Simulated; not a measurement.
```yaml
crystal:
  periodic: [false, false, false]
  atoms:
    - {symbol: Li, position_ang: [0.925793, 0.967267, -3.013830]}
    - {symbol: F, position_ang: [0.908337, 1.986145, -1.530915]}
    - {symbol: Li, position_ang: [-0.924605, 1.994782, -1.528405]}
    - {symbol: F, position_ang: [-0.925267, 0.965109, -3.025873]}
    - {symbol: Li, position_ang: [-0.905717, -0.852748, -2.843657]}
    - {symbol: F, position_ang: [0.925883, -0.819361, -2.787051]}
    - {symbol: Li, position_ang: [1.627375, -1.480627, -1.292699]}
    - {symbol: F, position_ang: [2.148899, -0.280174, -0.029331]}
    - {symbol: Li, position_ang: [1.672039, 1.455594, 0.006052]}
    - {symbol: F, position_ang: [0.900118, 1.983714, 1.540997]}
    - {symbol: Li, position_ang: [-0.925699, 1.994311, 1.530399]}
    - {symbol: F, position_ang: [-1.631252, 1.424321, 0.000207]}
    - {symbol: Li, position_ang: [-2.132879, -0.299765, 0.015798]}
    - {symbol: F, position_ang: [-1.559219, -1.422088, -1.308939]}
    - {symbol: Li, position_ang: [-0.936560, -2.481142, 0.029951]}
    - {symbol: F, position_ang: [0.853835, -2.505989, -0.000001]}
    - {symbol: Li, position_ang: [1.623183, -1.454955, 1.264294]}
    - {symbol: F, position_ang: [-1.621940, -1.432618, 1.327937]}
    - {symbol: Li, position_ang: [0.919397, 0.967184, 3.021804]}
    - {symbol: F, position_ang: [-0.937754, 0.961939, 3.030216]}
    - {symbol: Li, position_ang: [-0.920373, -0.860906, 2.829710]}
    - {symbol: F, position_ang: [0.916415, -0.809991, 2.763346]}
basis:
  gaussian: {orbitals: def2-TZVP, initial_orbitals: start.molden}
total_charge: 1
magnetization: {spin_polarized: true, initial_magnetization: 1}
hamiltonian: {xc: pbe0, dispersion: d4}
scf: {omitted_lower_state_checks: [starts]}
output: {orbitals: {seedname: orbitals}}
```

The file start.molden holds the orbitals of an earlier run on this structure, at another level or in another basis.

```sh
$ dft run in.yaml --threads 4 --pin off --events-out ev --progress --plain --max-ram 6963MiB
```

(1) Does this run fit into the memory that it is given?

## Answers

(1) No. It has 495 basis functions, and the program plans for 9 GiB where 7 GiB are given.

Time and hardware: the PBE0-D4/def2-TZVP single point behind this (22 atoms in its input) lasted 12 s of wall time on 4 threads of Arm Neoverse V2. The host was shared, so the time is rough. The program was a development build.
